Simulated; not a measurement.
Kinetic energies: the exact non-interacting value of the Kohn-Sham orbitals and orbital-free approximations, in hartree. Species: Th88+ [He]; Hs2+ [Rn] 5f14 6d5 7s1; Po+ [Hg] 6p3; La11+ [Kr] 4d10. Calculated with a radial shooting solver on a logarithmic mesh with Libxc functionals: non-relativistic Kohn-Sham, exchange-only PBE, spin-polarised, spherical densities, point nucleus. Every spin shell is full or empty, so the densities are truly spherical. Functionals are evaluated on that one density, not self-consistently.

| functional | Th88+ | Hs2+ | Po+ | La11+ |
|---|---|---|---|---|
| exact | 8042.69 | 37551.3 | 20674.8 | 8189.58 |
| Thomas-Fermi | 7378.9 | 35983 | 19738 | 7769.3 |
| von Weizsacker | 8042.7 | 12012 | 7199.4 | 3278.1 |
| TF + vW | 15422 | 47995 | 26937 | 11047 |
| TF + vW/9 | 8272.5 | 37318 | 20538 | 8133.6 |
| TF + vW/5 | 8987.4 | 38385 | 21177 | 8425.0 |
| LC94 | 8231.0 | 37568 | 20682 | 8193.5 |
| APBEK | 8218.1 | 37573 | 20687 | 8197.2 |
| revAPBEK | 8289.9 | 37617 | 20714 | 8210.9 |
| Perdew 92 | 8274.3 | 37320 | 20539 | 8134.3 |
| Thakkar | 8246.4 | 37233 | 20513 | 8137.8 |
| Pearson | 7862.7 | 37272 | 20507 | 8114.8 |
| LKT | 13090 | 42894 | 23906 | 9694.8 |
| PG1 | 12502 | 41705 | 23193 | 9370.9 |
| DePristo-Kress | 8289.0 | 37478 | 20636 | 8179.1 |
| Ernzerhof | 8591.8 | 37385 | 20580 | 8155.7 |

Time and hardware: 4 timed runs behind this took 0.1 to 0.51 s of wall time each, on one thread (processor not recorded).
